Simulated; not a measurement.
Harmonic frequencies (cm⁻¹) at PBE0-D4/def2-TZVP from the program: 120, 223, 366, 406, 444, 567, 585, 646, 721, 813, 866, 948, 2148, 2166, 2253.

Question: Which molecule is it?
A. `C#C[SiH2]C=O`
B. `OC1=C[SiH]1Cl`
C. `Cl[SiH]1[O][GeH2]1`
D. `[SiH3][O][Ge][Cl]`

Answer: C.

Wall-clock times of runs on species here: PBE0-D4/def2-TZVP vibrational analysis (4 runs), 85 s to 3.2 min each. They ran on 2 threads of Arm Neoverse V1 or Intel Xeon Platinum 8581C (where recorded). Some shared hosts; development build.
